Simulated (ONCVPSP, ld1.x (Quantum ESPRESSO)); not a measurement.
## Hardness and transferability of assorted potentials

Generated with ld1.x 7.5 (TM, RRKJ, ultrasoft, PAW), atompaw 4.2 or ONCVPSP 4.0.1. The cutoff is in Ry: for ld1.x and atompaw files where the sum of valence levels is converged to 10 mRy in a Bessel basis, for ONCV files where the hardest occupied wave has 1 mHa per electron of residual kinetic energy. The error is the largest all-electron minus pseudo excitation energy over each file’s own four to seven test configurations (ionisations up to +4, promotions, holes and added fractions of an electron), all of which were solved. The labels leave out finer settings (local radius, basis sizes, second energies), which also bear on the numbers. Spin-polarised tests are not counted. The rows are a selection from randomly drawn settings: files with unsolved tests, undetermined cutoffs or missed reference levels are left out.

A true bound ghost makes a file unfit for plane-wave use even where its test errors are small: the radial tests pick states by their node count and pass the ghost by.

```csv
element,potential,cutoff (Ry),largest error (meV),bound ghosts
P,"TM, LDA (PZ), non-relativistic, rc 1.50/2.00/1.70 (spd), local p, core correction no, reference 3s2 3p3",21,+493,none
As,"ONCV, PBE, scalar-relativistic, rc 1.50/1.26/1.14 (spd), local smoothed, core correction no, reference 3s2 3p6 3d10 4s2 4p3, qcut 11.8/16.1/16, projectors 2/2/1",186,-294,none
Zr,"TM semilocal, BLYP, scalar-relativistic, rc 2.55/3.35/1.60 (spd), local p, core correction yes, reference 4d2 5s2 5p0",30,-235,none
Mo,"TM semilocal, PBEsol, scalar-relativistic, rc 1.60/1.25/1.60 (spd), local s, core correction yes, reference 4s2 4p6 4d5 5s0 5p0",90,+895,none
Ag,"ultrasoft, BLYP, fully relativistic, rc 2.85/3.80/1.75 (spd), local smoothed, core correction yes, reference 4d9 5s2 5p0",40,-157,none
W,"ONCV, LDA (Perdew-Zunger), scalar-relativistic, rc 1.35/1.80/2.60 (spd), local smoothed, core correction no, reference 5s2 5p6 5d4 6s1 6p1, qcut 7/6.6/5.9, projectors 3/2/2",45,-4.1,none
No,"ONCV, PBEsol, scalar-relativistic, rc 1.60/2.10/2.05/1.55 (spdf), local smoothed, core correction yes, reference 5f14 6s2 6p6 7s1.5 7p0.5, qcut 6/6.6/5/11.4, projectors 2/3/2/3",110,-12,none
```

(1) Fill in the row for Se: ONCV, LDA (Perdew-Zunger), fully relativistic, rc 1.50/1.60/0.65 (spd), local smoothed, core correction yes, reference 3d10 4s1.75 4p4.25, qcut 3.8/4.7/26.3, projectors 2/2/2.

(2) Fill in the row for O: TM, PBE, scalar-relativistic, rc 0.65/1.30 (sp), local smoothed, core correction no, reference 2s2 2p4.

Answers

(1) cutoff 501 Ry, largest error -601 meV, bound ghosts: s, p3/2, p1/2.

(2) cutoff 140 Ry, largest error +1529 meV, bound ghosts: none.

Run times: 9 timed runs behind this took 1.6 to 8 s of wall time each (median 3 s), on one thread (processor not recorded).
